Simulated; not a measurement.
H4Al2F4N2, charge -1, doublet, at a GFN2-xTB geometry of the parent state (such geometries of metal compounds can be far from the true shape) (a state made from the parent by changing its charge; the spin is typed, not shown lowest) (a gas-phase anion, which may not be bound at this level); HF/STO-3G.

The program was given this input:
Input:
```yaml
crystal:
  periodic: [false, false, false]
  atoms:
    - {symbol: Al, position_ang: [1.33960302, -0.03754370, -0.02290209]}
    - {symbol: Al, position_ang: [-1.33960302, 0.03754370, 0.02290209]}
    - {symbol: N, position_ang: [0.03897850, 1.40301869, -0.02003304]}
    - {symbol: H, position_ang: [0.04165688, 2.00172129, -0.84482882]}
    - {symbol: H, position_ang: [0.07019173, 2.02423356, 0.78734413]}
    - {symbol: F, position_ang: [2.12685349, -0.03881342, 1.41993496]}
    - {symbol: F, position_ang: [2.07594863, -0.07897428, -1.49178681]}
    - {symbol: N, position_ang: [-0.03897850, -1.40301869, 0.02003304]}
    - {symbol: H, position_ang: [-0.07019173, -2.02423356, -0.78734413]}
    - {symbol: H, position_ang: [-0.04165688, -2.00172129, 0.84482882]}
    - {symbol: F, position_ang: [-2.07594863, 0.07897428, 1.49178681]}
    - {symbol: F, position_ang: [-2.12685349, 0.03881342, -1.41993496]}
basis:
  gaussian:
    orbitals: STO-3G
hamiltonian:
  xc: hf
total_charge: -1
magnetization: {spin_polarized: false, initial_magnetization: 1}
```

### Question
Write the output that the program gives for this input, abridged.

### Answer

```
Functional definition: HF
675 factors; integrals over basis functions are off by at most 5.9e-5 eV
mean field evaluation 1: about -26661.6729 eV, gradient 2.9e1 eV
mean field evaluation 2: about -26661.8849 eV, gradient 2.9e1 eV
mean field evaluation 4: about -26666.0677 eV, gradient 1.7e0 eV
mean field evaluation 8: about -26666.1069 eV, gradient 1.4e-4 eV
mean field evaluation 16: about -26410.3841 eV, gradient 2.3e2 eV
mean field evaluation 32: about -26413.8113 eV, gradient 2.7e2 eV
mean field -26666.10223293 eV, -979.9611821271 hartree, gradient 1.8e-5 eV, S^2 0.750000; 0 other end points of the search recorded, 0 dependent functions left out
reference -26666.10223293 eV, -979.9611821271 hartree; 41, 40 occupied and 11, 12 virtual orbitals, 675 factors
Total energy: -26666.10223293 eV, -979.9611821271 hartree
```
